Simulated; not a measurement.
Reactions of `[SiH3]B1CN1`.

Calculated with an electronic-structure code (gas phase, PBE0-D4/def2-TZVP geometries, no zero-point term in ΔE). CCSD(T)/CBS is the MP2 limit (def2-TZVPP, def2-QZVPP) plus CCSD(T) − MP2 in def2-TZVPP, frozen cores. This one scheme is used for every species. Functionals use def2-TZVPP. For As, Br, Ge outer-core shells are correlated without core-valence functions, which leaves a few kJ/mol of doubt a bond. Scalar relativity is left out up to krypton. One conformer a species, not always the lowest.

| reaction | CCSD(T)/CBS(def2) (kJ/mol) |
| --- | --- |
| `[SiH3]B1CN1` + H₂ → `B1CN1` + SiH₄ | -21 |
| `[SiH3]B1CN1` + `CC(F)C=N` → `FB1CN1` + `CC([SiH3])C=N` | ? |
| `[SiH3]B1CN1` + `Cl[B](Cl)[GeH3]` → `ClB(Cl)B1CN1` + `[SiH3][GeH3]` | -25 |
| `[SiH3]B1CN1` + `OC(F)[SiH2]S` → `FC([SiH3])[SiH2]S` + `OB1CN1` | -134 |
| `[SiH3]B1CN1` + HBr → `BrB1CN1` + SiH₄ | ? |
| `[SiH3]B1CN1` + H₂O → `OB1CN1` + SiH₄ | -96 |
| `[SiH3]B1CN1` → `CN1B[SiH2]1` | ? |
| `[SiH3]B1CN1` → `CB1N[SiH2]1` | -140 |
| `[SiH3]B1CN1` + `[SiH3]C[AsH2]` → `[SiH3]C[AsH][SiH3]` + `B1CN1` | -28 |
| `[SiH3]B1CN1` → `[SiH3]C1BN1` | 4 |

Fill in the missing values. (Best estimate.)

The calculation gave: `[SiH3]B1CN1` + `CC(F)C=N` → `FB1CN1` + `CC([SiH3])C=N`: -169.3 kJ/mol; `[SiH3]B1CN1` + HBr → `BrB1CN1` + SiH₄: -71.0 kJ/mol; `[SiH3]B1CN1` → `CN1B[SiH2]1`: -71.2 kJ/mol.

Largest T1 diagnostic: 0.014, for `[SiH3]B1CN1`.

Wall times of runs on species here (2 to 14 atoms): PBE0-D4/def2-TZVPP single point (21 runs), 0.05 to 6 s each; MP2/def2-QZVPP single point (16 runs), 5.5 to 45 s each; PBE0-D4/def2-TZVP relaxation (21 runs), 0.15 to 89 s each; PBE0-D4/def2-TZVP vibrational analysis (16 runs), 0.15 s to 3.5 min each. They ran on 2 to 4 threads of various AMD EPYC, Arm Neoverse and Intel Xeon processors (where recorded). Some hosts were shared, and the program was a development build.
